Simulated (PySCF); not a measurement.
P2, triplet, geometry from GFN2-xTB (a higher spin typed on purpose: for a closed-shell molecule this is an excited state).

Input for PySCF:
```python
from pyscf import gto, scf

mol = gto.M(
    atom='''
P    -0.000000   -0.000000   -1.021754
P     0.000000    0.000000    1.021754
''',
    basis='sto-3g',
    charge=0,
    spin=2,
    verbose=4,
)

mf = scf.UHF(mol)
mf = mf.density_fit(auxbasis='def2-universal-jkfit')
mf.kernel()
```

Q: Estimate the dipole moment that DF-HF/STO-3G run with PySCF returns for this input.

A: 0.00 D

Q: Give the total energy at the level DF-HF/STO-3G.

A: -1347.405976 Ry

These values belong to the state on which the SCF converged, which isn't shown to be the lowest.
